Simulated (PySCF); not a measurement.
# Heavy-atom effects in `[H][Ru]([H])(<-[C-]#[O+])(<-[C-]#[O+])(<-[C-]#[O+])<-[C-]#[O+]`, C$_{4}$H$_{2}$O$_{4}$Ru

Bonds: Ru1-C3 1.960 Å, Ru1-C6 1.960 Å, Ru1-C8 1.927 Å, Ru1-C10 1.927 Å, C3-O4 1.138 Å, C6-O7 1.138 Å, C8-O9 1.137 Å, C10-O11 1.137 Å. Ru1 carries H2, H5.

Calculated values (PySCF 2.14.0): GIAO shieldings, PBE0/pcSseg-1 (x2c-TZVPall-2c with s functions decontracted on Ru), isolated molecule, Gaussian nuclear model, PBE0-D3(BJ)/def2-SVP geometry.

Equivalent atoms are averaged.

Isotropic shieldings, SFX2C-1e:
```tsv
atoms	σ (ppm)
Ru1	815
O4/O7	-88.5
O9/O11	-89.7
C3/C6	-29.2
C8/C10	-32.0
H2/H5	36.43
```

(1) What does spin–orbit coupling add to each value?

(2) How much does spin–orbit coupling lower the total energy, and what happens to the HOMO–LUMO gap?

Results:

(1) 
```csv
atoms,place against the nearest atom past Zn,spin change,"σ, full (ppm)"
Ru1,itself,+548,1363
O4/O7,2 bonds away,+0.7,-87.8
O9/O11,2 bonds away,+0.7,-89.0
C3/C6,bonded,+10.6,-18.6
C8/C10,bonded,+11.1,-20.9
H2/H5,bonded,+2.10,38.53
```

Spin change: spin–orbit X2C less spin-free X2C; at a heavy nucleus it also holds the spin-dependent field terms, which shield all compounds of the element alike (a few ppm at F already). Among H and C the largest spin change is at C8/C10 (bonded): shielded by 11.1 ppm, so its chemical shift falls against a spin-free estimate.

(2) With screened-nuclear spin–orbit coupling the energy falls by 9.7 eV, nearly all of it in the cores of the heavy atoms; the gap goes from 7.14 to 7.13 eV.

Cost: of two timed runs behind this (inputs of 11 atoms), the shorter took 2.9 min of wall time and the longer 10 min, on one thread of Arm Neoverse N1. The hosts were shared, so the times are rough.
